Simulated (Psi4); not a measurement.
Intended: H$_{7}$OSi$_{2}$ (SMILES [SiH3][OH+][SiH3]), charge +1, singlet, at a GFN2-xTB geometry, MP2/STO-3G (Psi4).

Input for Psi4:
```
memory 2 GB

molecule mol {
1 1
Si    1.572593   -0.327879    0.431284
O     0.045466   -0.197362   -0.520852
Si   -1.596455    0.446380   -0.137628
H     2.514909   -0.407110   -0.674558
H     1.511125    0.921910    1.167076
H     1.340614   -1.546170    1.190836
H     0.082109   -0.666977   -1.363317
H    -2.190547   -0.672979    0.575789
H    -2.060009    0.686337   -1.495821
H    -1.227856    1.604865    0.655626
}

set {
  basis sto-3g
  reference rhf
}

Energy('mp2')
print_variables()
```

What the program printed (banner, timings and long lists left out):

```
Traceback (most recent call last):
  File "psi4", line 375, in <module>
  File "<string>", line 31, in <module>

NameError: name 'Energy' is not defined

Printing out the relevant lines from the Psithon --> Python processed input file:
    H    -1.227856    1.604865    0.655626
    ""","mol")
    core.IO.set_default_namespace("mol")
    core.set_global_option("BASIS", "sto-3g")
    core.set_global_option("REFERENCE", "rhf")
--> Energy('mp2')
    print_variables()

!--------------------------------!
!                                !
!  name 'Energy' is not defined  !
!                                !
!--------------------------------!
```

**Question.** Diagnose this run.

**Answer.** The driver's name is misspelt. The program stops before any SCF cycle: `NameError: name 'Energy' is not defined`. Mend: energy(...).
```diff
-Energy('mp2')
+energy('mp2')
 print_variables()
```
The mended run converges to -649.15209 Eh.
